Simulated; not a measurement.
A set of 12 reactions (substitution), with CCSD(T)/CBS values in kJ/mol:

```tsv
reaction	ΔE
`C[SiH2]C(F)Br` + `OC([SiH3])S` → `CSC(O)[SiH3]` + `FC([SiH3])Br`	47.3
`BS/C=C/BC` + HBr → `CB/C=C/Br` + `BS`	20.1
`CB(C)CS` + `O=CO` → `O=COCS` + `CBC`	100.2
`CNC(O)F` + H–F → `OC(F)F` + CH₃NH₂	8.8
`CCOC#N` + CH₃SH → `CSC#N` + `CCO`	-44.2
`O[SiH]([AlH2])CF` + `N[SiH](O)F` → `N[SiH](F)OCF` + `O[SiH2][AlH2]`	30.0
`CC#CC#CC` + `[SH][GeH3]` → `CC#C[S][GeH3]` + `C#CC`	43.0
`C[O][GeH2][I]` + `[NH2][SbH][OH]` → `C[O][SbH][NH2]` + `[OH][GeH2][I]`	-11.0
`C=C[CH2][Al]([Cl])[Cl]` + `N[SiH2]S` → `C=CN[SiH2]S` + `[CH3][Al]([Cl])[Cl]`	-0.2
`C=C(C)Cl` + `[OH][Ti]([OH])([F])[F]` → `C[O][Ti]([OH])([F])[F]` + `C=CCl`	57.7
`C[S][SbH][CH3]` + `[CH3][In]([NH2])[OH]` → `C[O][In]([CH3])[NH2]` + `C[S][SbH2]`	92.2
`CC1=CC(C(F)(F)F)=[O+][Ti-]([OH])([Cl])([Cl])[O]1` + `[OH][Ti]([OH])([OH])[OH]` → `CC1=CC(C(F)(F)F)=[O+][Ti-]([OH])([OH])([OH])[O]1` + `[OH][Ti]([OH])([Cl])[Cl]`	-17.1
```

Calculated with an electronic-structure code (gas phase, PBE0-D4/def2-TZVP geometries, no zero-point term in ΔE). CCSD(T)/CBS adds triple-zeta CCSD(T) − MP2 to the extrapolated MP2 energy (def2 sets, frozen cores). This one scheme is used for every species. Double bonds are as drawn, so ΔE can hold a change between cis and trans. Functionals use def2-TZVPP. B3LYP here is the variant with VWN-RPA as its local correlation; programs differ in this. def2 core potentials past Kr. For Br, Ge, I, In, Sb, Ti outer-core shells are correlated without core-valence functions, which leaves a few kJ/mol of doubt a bond. Scalar relativity is left out up to krypton. Each species was taken in one conformer, which may not be the lowest. Close contacts that the SMILES don't draw, and that count in the energies: S···B 2.35 Å in `CB(C)CS`.

(1) Give the mean, mean absolute and largest difference (level minus CCSD(T)/CBS, kJ/mol) for: PBE-D4, r2SCAN-D4, PBE0-D4, ωB97X-V, ωB97M-V, B2PLYP, PBE, r2SCAN, B3LYP, HF/def2-TZVPP, MP2/def2-TZVPP, CCSD(T)/def2-TZVPP, HF/def2-QZVPP, MP2/def2-QZVPP. (An estimate is asked.)

The largest T1 diagnostic in the set is 0.024, for `[OH][Ti]([OH])([Cl])[Cl]` (customary mark 0.02).

CCSD(T)/CBS is a level of theory with its own doubt, and the functionals carry their triple-zeta basis error, so these figures describe this set and don't rank the functionals.

Answers

(1) The calculation gave: 
```json
{"level": "PBE-D4", "mean": "-0.7", "mean absolute": "5.1", "largest": "14.1"}
{"level": "r2SCAN-D4", "mean": "-0.6", "mean absolute": "4.5", "largest": "15.2"}
{"level": "PBE0-D4", "mean": "-0.3", "mean absolute": "4.0", "largest": "10.2"}
{"level": "ωB97X-V", "mean": "-4.0", "mean absolute": "5.6", "largest": "-13.1"}
{"level": "ωB97M-V", "mean": "-2.0", "mean absolute": "3.5", "largest": "-10.3"}
{"level": "B2PLYP", "mean": "-3.8", "mean absolute": "6.0", "largest": "-12.6"}
{"level": "PBE", "mean": "-2.3", "mean absolute": "6.1", "largest": "17.3"}
{"level": "r2SCAN", "mean": "-1.0", "mean absolute": "4.9", "largest": "16.0"}
{"level": "B3LYP", "mean": "-6.0", "mean absolute": "9.6", "largest": "-19.5"}
{"level": "HF/def2-TZVPP", "mean": "-10.1", "mean absolute": "13.5", "largest": "-32.0"}
{"level": "MP2/def2-TZVPP", "mean": "1.3", "mean absolute": "3.0", "largest": "9.1"}
{"level": "CCSD(T)/def2-TZVPP", "mean": "-1.9", "mean absolute": "2.7", "largest": "-6.9"}
{"level": "HF/def2-QZVPP", "mean": "-10.0", "mean absolute": "13.6", "largest": "-33.2"}
{"level": "MP2/def2-QZVPP", "mean": "2.4", "mean absolute": "3.7", "largest": "8.8"}
```

Wall times of runs on species here (2 to 21 atoms): PBE-D4/def2-TZVPP single point (48 runs), 0.2 to 7.5 s each on 2 to 11 threads, plus one NVIDIA H100 GPU for 4 of the runs; r2SCAN-D4/def2-TZVPP single point (48 runs), 0.5 to 15 s each on 2 to 11 threads, plus one NVIDIA H100 GPU for 4 of the runs; B97M-V/def2-TZVPP single point (35 runs), 0.45 to 25 s each on 2 to 11 threads, plus one NVIDIA H100 GPU for 3 of the runs; CCSD(T)/def2-QZVPP single point (7 runs), 0.75 s to 8 min each on 2 to 4 threads, plus one NVIDIA H100 GPU for one of the runs; PBE0-D4/def2-TZVP relaxation (48 runs), 0.76 to 99 s each on 2 to 11 threads, plus one NVIDIA H100 GPU for 6 of the runs; CCSD(T)/def2-TZVPP single point (48 runs), 0.25 s to 11 min each on 2 to 11 threads, plus one NVIDIA H100 GPU for 7 of the runs. They ran on various AMD EPYC, Arm Neoverse and Intel Xeon processors (where recorded). Some hosts and some GPUs were shared with other jobs. The program was a development build.
